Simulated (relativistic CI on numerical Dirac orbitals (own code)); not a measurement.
Radial Dirac CI calculation of Mt⁵⁺: levels, rates and radial parameters.

Command:

```sh
python run_levels.py task.json out
```

Input:

```
atom Mt  Z=109  charge=5  electrons=104
nucleus A=277  rms_radius_fm=6.0196
hamiltonian dirac-coulomb  breit=on  qed=on  c_scale=1
orbitals kli  potential=per-configuration
slater_scale 0.85
correlation p86
mixing on
configurations
  [Rn] 5f14 6d4
  [Rn] 5f14 6d3 7s
  [Rn] 5f14 6d2 7s2
  [Rn] 5f14 6d3 7p
  [Rn] 5f14 6d3 6f
  [Rn] 5f14 6d2 7s 7p
  [Rn] 5f14 6d2 6f2
  [Rn] 5f14 6d3 6g
  [Rn] 5f14 6d3 8s
  [Rn] 5f14 6d3 7d
  [Xe] 4f14 5d10 5f14 6s2 6p5 6d5
  [Rn] 5f14 6d3 8p
  [Rn] 5f14 6d2 6f 7s
  [Rn] 5f14 6d2 7p2
  [Rn] 5f14 5g2 6d2
  [Rn] 5f14 6d3 7f
  [Rn] 5f14 6d3 9s
  [Rn] 5f14 6d3 8d
  [Rn] 5f14 5g 6d3
  [Rn] 5f14 6d3 9p
  [Rn] 5f14 6d2 6g2
  [Rn] 5f14 5g 6d2 7s
  [Rn] 5f14 5g 6d2 6f
  [Xe] 4f14 5d10 5f14 6s2 6p5 6d4 7s
  [Xe] 4f14 5d10 5f14 6s2 6p5 6d3 7s2
end
```

Hardware: one thread of Neoverse-V2, on a shared host. Rates were computed among at most 500 levels.

**Question.** How large is the problem, and how long does it take?

**Answer.** 5747 determinants at the lowest M give 5747 levels; 245 SCF iterations in all; about 8.5 s of CPU and 0.3 GiB at the peak.
